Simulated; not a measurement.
Program: an electronic-structure code. Geometries: PBE0-D4/def2-TZVP. ΔE: electronic, gas phase. CCSD(T)/CBS is the MP2 limit (def2-TZVPP, def2-QZVPP) plus CCSD(T) − MP2 in def2-TZVPP, frozen cores. DFT in def2-TZVPP. B3LYP here is the variant with VWN-RPA as its local correlation; programs differ in this. For Ge, Se outer-core shells are correlated without core-valence functions, which leaves a few kJ/mol of doubt a bond. Scalar relativity is left out up to krypton. One conformer a species, not always the lowest.

Reaction (substitution at a C–Ge bond): `B[CH2][GeH2][Cl]` + `OC(F)=[Se]` → `BCOC(F)=[Se]` + `[Cl][GeH3]`

`B[CH2][GeH2][Cl]`:

Z-matrix (Å, degrees):
```
C
Ge 1 1.971
B 1 1.534 2 106.9
H 1 1.093 2 103.3 3 122.3
H 1 1.093 2 103.2 3 -122.2
Cl 2 2.160 1 106.0 3 -179.7
H 2 1.534 1 112.7 3 -63.7
H 2 1.534 1 112.6 3 64.2
H 3 1.198 1 120.6 2 88.1
H 3 1.198 1 120.6 2 -87.8
```

`OC(F)=[Se]`:

```xyz
5

O     0.834   -0.619    0.154
C    -0.315    0.010    0.165
F    -1.062   -0.513    1.100
Se   -0.831    1.342   -0.877
H     1.374   -0.220   -0.543
```

`BCOC(F)=[Se]`:

Z-matrix (Å, degrees):
```
C
O 1 1.436
B 1 1.547 2 112.8
H 1 1.099 2 108.9 3 -123.5
H 1 1.099 2 108.9 3 123.8
C 2 1.300 1 118.7 3 179.6
H 3 1.192 1 122.4 2 -0.3
H 3 1.194 1 116.7 2 179.8
F 6 1.314 2 107.7 1 179.9
Se 6 1.772 2 130.1 1 -0.1
```

`[Cl][GeH3]`:

Z-matrix (Å, degrees):
```
Ge
Cl 1 2.155
H 1 1.532 2 107.1
H 1 1.532 2 107.1 3 -120.0
H 1 1.532 2 107.1 3 120.0
```

```
             level  ΔE (eV)
            PBE-D4     0.92
          B3LYP-D4     0.86
            r2SCAN     0.93
             B3LYP     0.85
SCS-MP2/def2-TZVPP     0.95
SCS-MP2/def2-QZVPP     0.95
      HF/CBS(def2)     0.79
    CCSD/CBS(def2)     0.95
```

Q: What does CCSD(T)/CBS give? (Best estimate.)

A: The calculation gave: +0.96 eV. The listed levels differ from it by -0.04, -0.10, -0.03, -0.11, -0.01, -0.01, -0.17, -0.01 eV.

Largest T1 diagnostic among the species: 0.016.

In def2-TZVPP, CCSD(T) changes the Hartree–Fock value by +0.15 eV (the triples alone add +0.01 eV) and MP2 changes it by +0.23 eV.

CCSD(T)/CBS has its own doubt, a few kJ/mol and more with outer-core shells, so smaller differences from it don't rank the levels.

Wall-clock times of runs on species here (5 to 10 atoms): PBE-D4/def2-TZVPP single point (4 runs), 1 to 3.7 s each; PBE0-D4/def2-TZVPP single point (4 runs), 1.1 to 5.5 s each; B3LYP-D4/def2-TZVPP single point (4 runs), 1.5 to 8.5 s each; PBE0-D4/def2-TZVP relaxation (4 runs), 4.6 s to 1.9 min each; PBE0-D4/def2-TZVP vibrational analysis (3 runs), 14 s to 11 min each; CCSD(T)/def2-TZVPP single point (4 runs), 4.3 s to 7.7 min each. They ran on 2 to 4 threads of Arm Neoverse V1 (where recorded). Some hosts were shared with other jobs. The program was a development build.
